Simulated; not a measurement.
Relaxation of [Ga(Et)2]+ (intended: SMILES C[CH2][Ga+][CH2]C; reference geometry (rough xTB geometry)). Method: PBE0/def2-TZVP, restricted as run.

Input:
```yaml
crystal:
  periodic: [false, false, false]
  atoms:
    - { symbol: Ga, position_ang: [-0.0994, 0.0155, 0.2246] }
    - { symbol: C, position_ang: [1.6495, -0.8766, 1.0551] }
    - { symbol: C, position_ang: [1.6781, -2.3615, 0.7305] }
    - { symbol: H, position_ang: [1.6028, -0.6891, 2.134] }
    - { symbol: H, position_ang: [2.5032, -0.3428, 0.6221] }
    - { symbol: H, position_ang: [1.7038, -2.5393, -0.346] }
    - { symbol: H, position_ang: [0.8237, -2.8847, 1.1603] }
    - { symbol: H, position_ang: [2.5819, -2.7981, 1.157] }
    - { symbol: C, position_ang: [-1.8313, 0.9201, -0.6259] }
    - { symbol: C, position_ang: [-1.5162, 2.3252, -1.1105] }
    - { symbol: H, position_ang: [-2.5892, 0.9145, 0.1657] }
    - { symbol: H, position_ang: [-2.1432, 0.2607, -1.4444] }
    - { symbol: H, position_ang: [-0.7442, 2.3247, -1.8819] }
    - { symbol: H, position_ang: [-1.2028, 2.9748, -0.292] }
    - { symbol: H, position_ang: [-2.4169, 2.7563, -1.5486] }
basis:
  gaussian: { orbitals: def2-TZVP }
hamiltonian:
  xc: pbe0
total_charge: 1
magnetization:
  spin_polarized: false
relax:
  f_tol: 0.004
  max_steps: 150
  escape_saddle: false
```

Output:

```
[...]
integrals: 0.17 GiB planned
1573 factors; their error is unknown
mean field: 1.52 GiB planned
mean field evaluation 1: about -56645.8689 eV, gradient 1.0e2 eV
mean field evaluation 2: about -56577.4979 eV, gradient 1.8e2 eV
mean field evaluation 4: about -56670.9936 eV, gradient 1.4e1 eV
mean field evaluation 8: about -56671.2027 eV, gradient 1.8e-1 eV
mean field evaluation 16: about -56671.3638 eV, gradient 5.9e-3 eV
mean field -56671.36384214 eV, -2082.6342079684 hartree, gradient 3.7e-5 eV, S^2 0.000000; 0 other end points of the search recorded, 0 dependent functions left out
the calculation of the forces begins
reference -56671.36387716 eV, -2082.6342092554 hartree; 32, 32 occupied and 200, 200 virtual orbitals, 1573 factors
relax step   1: F+E_penalty+E_count = -56671.36384214 eV  Δ(F+E_penalty+E_count) = +0.000e0 eV  max|allowed force component| = 1.002e0 eV/Å  Δτ_max = 0.0000 Å  (30 SCF iters, accepted)
these checks for a lower state are left out or cut short: starts, cluster_reference, orbital_swaps, neighbouring_geometries, increment
integrals: 0.18 GiB planned
1573 factors; their error is unknown
mean field: 1.54 GiB planned
mean field -56671.68917149 eV, -2082.6461636018 hartree, gradient 6.3e-6 eV, S^2 0.000000; 0 other end points of the search recorded, 0 dependent functions left out
the calculation of the forces begins
reference -56671.68920592 eV, -2082.6461648671 hartree; 32, 32 occupied and 200, 200 virtual orbitals, 1573 factors
relax step   2: F+E_penalty+E_count = -56671.68917149 eV  Δ(F+E_penalty+E_count) = -3.253e-1 eV  max|allowed force component| = 9.061e-1 eV/Å  Δτ_max = 0.1946 Å  (31 SCF iters, accepted)
these checks for a lower state are left out or cut short: starts, cluster_reference, orbital_swaps, neighbouring_geometries, increment
integrals: 0.18 GiB planned
1573 factors; their error is unknown
mean field: 1.55 GiB planned
mean field evaluation 32: about -56671.7546 eV, gradient 5.6e-3 eV
mean field -56671.75462539 eV, -2082.6485689880 hartree, gradient 2.0e-5 eV, S^2 0.000000; 0 other end points of the search recorded, 0 dependent functions left out
the calculation of the forces begins
reference -56671.75465940 eV, -2082.6485702380 hartree; 32, 32 occupied and 200, 200 virtual orbitals, 1573 factors
relax step   3: F+E_penalty+E_count = -56671.75462539 eV  Δ(F+E_penalty+E_count) = -6.545e-2 eV  max|allowed force component| = 2.686e-1 eV/Å  Δτ_max = 0.1242 Å  (30 SCF iters, accepted)
these checks for a lower state are left out or cut short: starts, cluster_reference, orbital_swaps, neighbouring_geometries, increment
integrals: 0.18 GiB planned
1573 factors; their error is unknown
mean field: 1.55 GiB planned
mean field -56671.76745465 eV, -2082.6490404546 hartree, gradient 9.7e-6 eV, S^2 0.000000; 0 other end points of the search recorded, 0 dependent functions left out
the calculation of the forces begins
reference -56671.76748870 eV, -2082.6490417062 hartree; 32, 32 occupied and 200, 200 virtual orbitals, 1573 factors
relax step   4: F+E_penalty+E_count = -56671.76745465 eV  Δ(F+E_penalty+E_count) = -1.283e-2 eV  max|allowed force component| = 1.244e-1 eV/Å  Δτ_max = 0.0556 Å  (31 SCF iters, accepted)
these checks for a lower state are left out or cut short: starts, cluster_reference, orbital_swaps, neighbouring_geometries, increment
integrals: 0.18 GiB planned
1573 factors; their error is unknown
mean field: 1.55 GiB planned
mean field -56671.76817817 eV, -2082.6490670436 hartree, gradient 9.1e-6 eV, S^2 0.000000; 0 other end points of the search recorded, 0 dependent functions left out
the calculation of the forces begins
reference -56671.76821225 eV, -2082.6490682961 hartree; 32, 32 occupied and 200, 200 virtual orbitals, 1573 factors
relax step   5: F+E_penalty+E_count = -56671.76817817 eV  Δ(F+E_penalty+E_count) = -7.235e-4 eV  max|allowed force component| = 5.234e-3 eV/Å  Δτ_max = 0.0111 Å  (32 SCF iters, accepted)
these checks for a lower state are left out or cut short: starts, cluster_reference, orbital_swaps, neighbouring_geometries, increment
integrals: 0.18 GiB planned
1573 factors; their error is unknown
mean field: 1.55 GiB planned
mean field -56671.76819125 eV, -2082.6490675244 hartree, gradient 9.1e-6 eV, S^2 0.000000; 0 other end points of the search recorded, 0 dependent functions left out
the calculation of the forces begins
reference -56671.76822534 eV, -2082.6490687769 hartree; 32, 32 occupied and 200, 200 virtual orbitals, 1573 factors
relax step   6: F+E_penalty+E_count = -56671.76819125 eV  Δ(F+E_penalty+E_count) = -1.308e-5 eV  max|allowed force component| = 1.518e-3 eV/Å  Δτ_max = 0.0018 Å  (32 SCF iters, accepted)
integrals: 0.18 GiB planned
1573 factors; their error is unknown
mean field: 1.55 GiB planned
mean field evaluation 64: about -56618.0936 eV, gradient 1.4e2 eV
mean field -56671.76819125 eV, -2082.6490675244 hartree, gradient 9.1e-6 eV, S^2 0.000000; 1 other end points of the search recorded, 0 dependent functions left out
the calculation of the forces begins
reference -56671.76822534 eV, -2082.6490687769 hartree; 32, 32 occupied and 200, 200 virtual orbitals, 1573 factors
Total energy: -56671.76822534 eV, -2082.6490687769 hartree
Atom 0 at    -0.090197     0.020589     0.208977 Å, force    -0.000385     0.000060     0.000950 eV/Å
Atom 1 at     1.488638    -0.798040     0.962793 Å, force    -0.000502    -0.001343    -0.000322 eV/Å
Atom 2 at     1.593004    -2.301154     0.694707 Å, force     0.001040     0.001462     0.000972 eV/Å
Atom 3 at     1.460818    -0.574685     2.034956 Å, force    -0.000699     0.000147    -0.001192 eV/Å
Atom 4 at     2.340702    -0.248351     0.548054 Å, force     0.000023    -0.000687     0.000148 eV/Å
Atom 5 at     1.647347    -2.531527    -0.370333 Å, force     0.000074     0.000107    -0.000090 eV/Å
Atom 6 at     0.760523    -2.859768     1.125119 Å, force     0.000052    -0.000245     0.000276 eV/Å
Atom 7 at     2.508381    -2.678375     1.154806 Å, force    -0.000137    -0.000188    -0.000337 eV/Å
Atom 8 at    -1.662967     0.837766    -0.558955 Å, force     0.000658     0.001315    -0.000094 eV/Å
Atom 9 at    -1.434507     2.264962    -1.061979 Å, force    -0.001518    -0.001403     0.000142 eV/Å
Atom 10 at    -2.433711     0.796493     0.218505 Å, force     0.001315    -0.000261    -0.000278 eV/Å
Atom 11 at    -1.989080     0.168103    -1.362313 Å, force    -0.000059     0.000716    -0.000044 eV/Å
Atom 12 at    -0.686574     2.312438    -1.854872 Å, force    -0.000015    -0.000108    -0.000095 eV/Å
Atom 13 at    -1.132674     2.944607    -0.263665 Å, force    -0.000195     0.000280     0.000101 eV/Å
Atom 14 at    -2.369905     2.646643    -1.475802 Å, force     0.000347     0.000148    -0.000139 eV/Å
Dipole moment:    -0.022589     0.005156     0.052342 e Å
```

Vibrations at the relaxed geometry, end of the output:

```
Atom 8 at    -1.662967     0.837766    -0.558955 Å, force     0.000658     0.001297    -0.000090 eV/Å
Atom 9 at    -1.434507     2.264962    -1.061979 Å, force    -0.001487    -0.001502     0.000182 eV/Å
Atom 10 at    -2.433711     0.796493     0.218505 Å, force     0.001315    -0.000259    -0.000279 eV/Å
Atom 11 at    -1.989081     0.168103    -1.362313 Å, force    -0.000069     0.000730    -0.000045 eV/Å
Atom 12 at    -0.686574     2.312438    -1.854872 Å, force    -0.000010    -0.000105    -0.000093 eV/Å
Atom 13 at    -1.132674     2.944607    -0.263665 Å, force    -0.000196     0.000347     0.000072 eV/Å
Atom 14 at    -2.369905     2.646643    -1.475802 Å, force     0.000348     0.000152    -0.000140 eV/Å
Dipole moment:    -0.022588     0.005155     0.052342 e Å
Vibrations: 3.25 65.15 99.37 176.82 203.88 236.72 291.79 491.79 614.27 630.33 677.78 940.17 964.04 975.29 979.34 1015.07 1034.84 1222.98 1223.76 1242.04 1248.13 1417.22 1417.86 1420.13 1422.37 1488.92 1489.04 1494.45 1494.65 3049.53 3050.49 3063.77 3063.82 3098.03 3098.61 3139.52 3139.53 3145.96 3146.12 cm⁻¹, zero-point energy 3.532116 eV
```

Outcome: the intended bonds are there; very flat minimum (lowest mode only a few cm⁻¹, too soft for its exact value to mean much; its symmetry is not resolved). Bonds are judged by distance (1.2 times the sum of covalent radii, 1.32 for bridging hydrogen, 1.5 where pieces are held stiffly; atoms across a flat four-ring of two O, N, S or halogen bridges, and doubly bridged s-block atoms, are not joined).
